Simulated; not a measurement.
Species: At2+. Configuration: [Xe] 4f14 5d9 6s2 6p4 (not the ground configuration).

Calculated with a radial shooting solver on a logarithmic mesh with Libxc functionals: scalar-relativistic Kohn-Sham, PBEsol, spin-polarised, spherical densities, finite nucleus; open shells are filled with parallel spins first (spin-orbit coupling, left out, can overturn this in heavy ions); Fermi nuclear charge, rms radius 5.5391 fm.

Energy parts (eV):
part                       energy
total                  -621823.92
kinetic                 709831.89
electron-nucleus      -1555728.27
Hartree                 235070.54
exchange-correlation    -10998.08

Orbitals (lengths in bohr, moments of r in powers of bohr):
orbital	occ.	eigenvalue (eV)	<1/r>
1s up	1	-95851.55	107.2
1s down	1	-95851.50	107.2
2s up	1	-17401.14	25.20
2s down	1	-17400.98	25.20
2p up	3	-14812.38	21.86
2p down	3	-14812.22	21.86
3s up	1	-4265.684	9.334
3s down	1	-4265.588	9.334
3p up	3	-3530.849	8.371
3p down	3	-3530.745	8.371
3d up	5	-2813.542	7.833
3d down	5	-2813.404	7.833
4s up	1	-1024.378	4.040
4s down	1	-1024.193	4.040
4p up	3	-783.5623	3.612
4p down	3	-783.3794	3.612
4d up	5	-514.9188	3.255
4d down	5	-514.7080	3.256
4f up	7	-220.9311	2.884
4f down	7	-220.6860	2.885
5s up	1	-212.2902	1.747
5s down	1	-211.4415	1.749
5p up	3	-142.3564	1.508
5p down	3	-141.4046	1.509
5d up	5	-64.1970	1.191
5d down	4	-63.0900	1.194
6s up	1	-40.3727	0.7026
6s down	1	-38.7650	0.7052
6p up	3	-25.3789	0.5611
6p down	1	-23.7444	0.5577

The highest occupied level is 6p down at -23.744 eV. The spin density at the nucleus is -15.346 e/bohr^3 (1s -1.423, 2s -1.320, 3s 0.349, 4s 1.685, 5s -7.729, 6s -6.908). Spin moment in Bohr magnetons: 3. Summed over all electrons, <r^2> = 56.57 bohr^2, which gives a Langevin (diamagnetic) susceptibility term of -44.8 x 10^-6 cm^3/mol.

Timing: the run behind this took 0.39 s on one thread (processor not recorded).
